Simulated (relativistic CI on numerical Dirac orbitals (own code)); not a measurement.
**Md56+: sensitivity of the levels to the model**

Base calculation: Dirac-Coulomb-Breit CI, KLI orbitals optimised for each configuration, model QED, unscaled Slater integrals.

CI space (outside the closed core [Ar] 3d10): 4s2.4p6.4d9, 4s2.4p6.4d8.4f, 4s2.4p5.4d10, 4s2.4p5.4d9.4f, 4s.4p6.4d10, 4s.4p6.4d9.4f, 4s2.4p6.4d8.5s, 4s2.4p6.4d7.4f.5s, 4s2.4p6.4d8.5p, 4s2.4p6.4d8.5d, 4s2.4p5.4d9.5s. Double excitations out of closed p, d and f shells are left out; levels of such configurations are missing from the list, as are those of other unlisted configurations, and high levels can miss mixing partners.

The lowest level and the first level of each name with at least 55 % of one term (blank where a level has no safe partner in the second run):

| Level | Base (eV) | Shift (eV) |
| --- | --- | --- |
| 4s2.4p6.4d9 2D_5/2 | 0.000 | 0.000 |
| 4s2.4p6.4d9 2D_3/2 | 89.373 | -0.343 |
| 4s2.4p6.4d8.4f 4I°_15/2 | 351.978 | -2.021 |
| 4s2.4p6.4d8.4f 4H°_13/2 | 355.613 | -1.960 |
| 4s2.4p6.4d8.4f 4F°_3/2 | 408.163 | -2.190 |
| 4s2.4p6.4d8.4f 4I°_11/2 | 415.605 | -2.015 |
| 4s2.4p6.4d8.4f 2K°_13/2 | 419.217 | -2.020 |
| 4s2.4p6.4d8.4f 2I°_11/2 | 432.709 | -2.010 |
| 4s2.4p6.4d8.4f 4I°_13/2 | 441.375 | -2.007 |
| 4s2.4p6.4d8.4f 2K°_15/2 | 445.385 | -2.021 |

At this charge energies of transitions that change n are usually good to better than 1 %, and those within a shell (Δn = 0) to a few per cent.

Task: One thing was changed in a second run, which moved the levels as shown. Which?
A. configuration mixing switched off
B. P86 correlation estimate
C. QED terms removed
D. Breit term removed
E. one mean potential for all configurations

Result: A. Configuration mixing switched off. Without mixing, levels that were pushed by configurations of the same parity and J return to their single-configuration places.

LS names give the leading component of a level, which can be under half, so a name can repeat, a term be missing and a line seem to break the LS rules.

Of two timed runs behind this, the shorter took 0.86 s of wall time and the longer 0.87 s, on one thread of Intel Xeon Platinum 8375C (Ice Lake). The hosts were shared with other jobs.
